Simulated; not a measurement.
Gas-phase electronic energies from the program, PBE0-D4/def2-TZVP geometries. CCSD(T)/CBS adds triple-zeta CCSD(T) − MP2 to the extrapolated MP2 energy (def2 sets, frozen cores). This one scheme is used for every species. Double bonds are as drawn, so ΔE can hold a change between cis and trans. Each species was taken in one conformer, which may not be the lowest.

Reaction (ligand exchange at the Si–Cl bond): `C/C=C\[SiH2]Cl` + NH₃ → `C/C=C/[SiH2]N` + HCl

```
         species  SCS-MP2/def2-QZVPP energy (Eh)
`C/C=C\[SiH2]Cl`                      -867.12642
             NH₃                       -56.47914
 `C/C=C/[SiH2]N`                      -463.25071
             HCl                      -460.33756
```

Work out ΔE.

ΔE = (-463.25071) + (-460.33756) − (-867.12642) − (-56.47914) = 0.01729 Eh = +45.4 kJ/mol. CCSD(T)/CBS gives +46.2 kJ/mol.

Largest T1 diagnostic among the species: 0.010.

The D4 term adds +3.6 kJ/mol with B3LYP and +2.0 kJ/mol with PBE0; it sums over pairs of atoms, weighted by their polarisabilities, and B3LYP, whose exchange is more repulsive, gets the larger term. Leaving LDA and LC-ωPBE aside and taking each functional with its dispersion term where it has one, the values, not all of them listed here, spread over 8.9 kJ/mol, from CAM-B3LYP-D4 to revPBE-D4. LDA lies −6.2 kJ/mol from PBE without D4. At CCSD(T), def2-SVP lies −4.1 kJ/mol from the extrapolated value and def2-TZVPP −3.5 kJ/mol.

B3LYP here is the variant with VWN-RPA as its local correlation; programs differ in this.

Wall times of runs on species here (2 to 14 atoms): revPBE-D4/def2-TZVPP single point (4 runs), 0.2 to 2.6 s each; CCSD(T)/def2-TZVPP single point (4 runs), 0.25 s to 5 min each. They ran on 2 to 4 threads of various AMD EPYC and Arm Neoverse processors (where recorded). Some hosts were shared with other jobs. The program was a development build.
